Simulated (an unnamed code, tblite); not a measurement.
Forces on mer-Cr(acnac)3 (C₁₅H₂₄CrN₃O₃) at its PBE-D4/def2-SVP geometry. Total charge 0; quartet.

The xTB rows come from tblite. LC-ωPBE has ω = 0.4 bohr⁻¹. Single mean-field runs in def2-TZVP are fitted with def2-universal-jkfit.

GFN2-xTB (tblite), largest force 1.21 eV/Å:

```xyz
46
positions Å, forces eV/Å
Cr    0.007   -0.027    0.005    0.072   -0.149   -0.003
O     1.437    0.035   -1.347   -0.269   -0.215   -1.041
C     1.373   -0.240   -2.602   -0.337    0.089    0.653
C     2.647    0.027   -3.374    0.539    0.094   -0.308
C     0.246   -0.755   -3.269   -0.105   -0.003    0.303
C    -0.988   -1.071   -2.634    0.263    0.085    0.280
C    -2.085   -1.719   -3.453   -0.347   -0.192   -0.222
N    -1.207   -0.837   -1.350    0.078   -0.149   -0.454
H     2.582   -0.283   -4.433    0.003    0.163    0.624
H     2.886    1.110   -3.327   -0.189   -0.609   -0.045
H     3.491   -0.501   -2.886   -0.491    0.259   -0.298
H     0.334   -0.961   -4.343   -0.060    0.123    0.621
H    -1.809   -1.812   -4.520   -0.119    0.081    0.617
H    -3.024   -1.130   -3.384    0.552   -0.295   -0.025
H    -2.307   -2.735   -3.064    0.171    0.579   -0.193
H    -2.123   -1.143   -1.001    0.253    0.072   -0.413
O     1.188    0.837    1.328    0.038    1.196    0.167
C     1.343    2.083    1.600   -0.320   -0.640   -0.394
C     2.370    2.374    2.673    0.446    0.118    0.433
C     0.652    3.143    0.988   -0.126   -0.245   -0.141
C    -0.316    2.978   -0.039    0.102   -0.442    0.060
C    -0.993    4.212   -0.600   -0.214    0.345   -0.189
N    -0.654    1.795   -0.524    0.087    0.663    0.157
H     2.454    3.452    2.908   -0.083   -0.619   -0.162
H     2.109    1.816    3.596    0.105    0.344   -0.522
H     3.361    1.997    2.346   -0.571    0.245    0.148
H     0.876    4.165    1.321   -0.135   -0.584   -0.193
H    -0.608    5.143   -0.144   -0.182   -0.550   -0.230
H    -2.088    4.166   -0.423    0.618   -0.017   -0.064
H    -0.841    4.273   -1.698   -0.048   -0.068    0.611
H    -1.365    1.832   -1.263    0.230    0.240    0.286
O    -1.439   -0.206    1.322    0.028   -0.845    0.762
C    -1.586   -1.094    2.248    0.397    0.374   -0.588
C    -2.756   -0.846    3.173   -0.496    0.109    0.393
C    -0.769   -2.218    2.438    0.122    0.079   -0.294
C     0.346   -2.552    1.615   -0.139    0.383   -0.109
C     1.135   -3.804    1.935    0.254   -0.356    0.084
N     0.717   -1.807    0.593   -0.142   -0.422    0.366
H    -2.919   -1.671    3.890    0.121    0.460   -0.440
H    -2.586    0.095    3.739   -0.046   -0.563   -0.314
H    -3.677   -0.690    2.574    0.517   -0.134    0.331
H    -1.012   -2.896    3.267    0.152    0.389   -0.473
H     0.667   -4.399    2.742    0.224    0.365   -0.453
H     2.163   -3.536    2.258   -0.596   -0.098   -0.178
H     1.231   -4.447    1.035   -0.087    0.378    0.477
H     1.540   -2.152    0.083   -0.272   -0.034    0.375
```

PBE0-D4/def2-TZVP (unnamed code), largest force 1.15 eV/Å:

```
Cr 0.108 0.138 0.145
O -0.019 -0.253 -1.121
C -0.283 0.038 0.483
C 0.184 0.050 -0.048
C 0.133 0.035 0.063
C 0.058 0.119 0.650
C -0.194 -0.097 -0.118
N -0.393 -0.410 -0.949
H -0.007 0.138 0.524
H -0.168 -0.522 -0.009
H -0.440 0.229 -0.232
H -0.037 0.117 0.574
H -0.107 0.068 0.538
H 0.495 -0.266 -0.020
H 0.159 0.516 -0.169
H 0.517 0.144 -0.341
O 0.152 1.034 0.233
C -0.260 -0.333 -0.316
C 0.137 -0.022 0.141
C 0.069 -0.115 0.061
C -0.037 -0.596 -0.098
C -0.118 0.175 -0.105
N -0.151 1.007 -0.040
H -0.073 -0.517 -0.143
H 0.084 0.276 -0.463
H -0.503 0.187 0.115
H -0.113 -0.549 -0.170
H -0.161 -0.476 -0.203
H 0.547 -0.015 -0.055
H -0.043 -0.062 0.543
H 0.426 0.096 0.455
O -0.149 -0.739 0.793
C 0.323 0.128 -0.378
C -0.155 0.079 0.099
C -0.145 0.133 -0.023
C 0.080 0.465 -0.446
C 0.142 -0.190 0.032
N 0.168 -0.874 0.561
H 0.112 0.385 -0.368
H -0.033 -0.466 -0.294
H 0.465 -0.107 0.270
H 0.122 0.370 -0.436
H 0.198 0.315 -0.397
H -0.528 -0.082 -0.153
H -0.075 0.339 0.427
H -0.487 0.110 0.393
```

LC-ωPBE/def2-TZVP (unnamed code), largest force 1.45 eV/Å:

```
Cr 0.119 0.164 0.173
O -0.025 -0.304 -1.308
C -0.456 -0.008 0.521
C 0.293 0.085 -0.068
C 0.253 0.083 0.083
C 0.095 0.191 0.950
C -0.292 -0.141 -0.134
N -0.402 -0.506 -1.303
H -0.013 0.149 0.578
H -0.208 -0.599 -0.008
H -0.513 0.253 -0.258
H -0.030 0.124 0.593
H -0.111 0.079 0.597
H 0.567 -0.292 -0.020
H 0.192 0.587 -0.186
H 0.547 0.157 -0.360
O 0.178 1.207 0.269
C -0.385 -0.301 -0.446
C 0.220 -0.042 0.219
C 0.150 -0.180 0.138
C -0.052 -0.893 -0.144
C -0.188 0.228 -0.168
N -0.116 1.334 0.038
H -0.085 -0.569 -0.162
H 0.082 0.316 -0.535
H -0.583 0.216 0.116
H -0.111 -0.570 -0.169
H -0.174 -0.534 -0.220
H 0.626 -0.026 -0.053
H -0.039 -0.078 0.619
H 0.453 0.106 0.487
O -0.176 -0.853 0.892
C 0.496 0.003 -0.427
C -0.246 0.134 0.149
C -0.296 0.257 0.004
C 0.136 0.692 -0.691
C 0.222 -0.259 0.018
N 0.112 -1.135 0.831
H 0.127 0.420 -0.408
H -0.022 -0.540 -0.341
H 0.538 -0.129 0.296
H 0.119 0.388 -0.447
H 0.213 0.355 -0.441
H -0.607 -0.080 -0.173
H -0.094 0.388 0.480
H -0.514 0.118 0.419
```

Wall time of the runs with 46 atoms in the input: PBE0-D4/def2-TZVP single point in the unnamed code, 13 s on one NVIDIA H100 GPU, with 4 threads; LC-wPBE/def2-TZVP single point in the unnamed code, 15 s on one NVIDIA H100 GPU, with 4 threads. They ran on 4 threads of AMD EPYC 7R13, plus one NVIDIA H100 GPU. The hosts and some GPUs were shared with other jobs. The unnamed code was a development build.
